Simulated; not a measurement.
Question: The mean radii <r> (bohr) of the occupied orbitals of an atom or ion are listed with their occupations. Method: non-relativistic Kohn-Sham, PBE, spin-polarised, spherical densities, point nucleus; computed with a radial shooting solver on a logarithmic mesh with Libxc functionals.

| orbital | occ. | <r> |
|---|---|---|
| 1s | 2 | 0.01481 |
| 2s | 2 | 0.06176 |
| 2p | 6 | 0.05201 |
| 3s | 2 | 0.1525 |
| 3p | 6 | 0.1443 |
| 3d | 10 | 0.1245 |
| 4s | 2 | 0.3196 |
| 4p | 6 | 0.3173 |
| 4d | 10 | 0.3100 |
| 4f | 14 | 0.2905 |
| 5s | 2 | 0.6426 |
| 5p | 6 | 0.6641 |
| 5d | 10 | 0.7213 |
| 6s | 2 | 1.486 |
| 6p | 6 | 1.691 |
| 5f | 14 | 0.9713 |
| 7s | 2 | 4.564 |

Name the element and its charge. Open shells, if any, are filled with parallel spins first.

Answer: Z = 102, nobelium, charge 0: No in [Rn] 5f14 7s2. The 1s radius gives Z: for a bare nucleus <r> = 1.5/Z, 0.01471 bohr for Z = 102, and screening makes it slightly larger (0.01481 here). The occupations add up to 102, and the charge is Z minus that.

Cost: the calculation behind this took 0.35 s of wall time on one thread (processor not recorded).
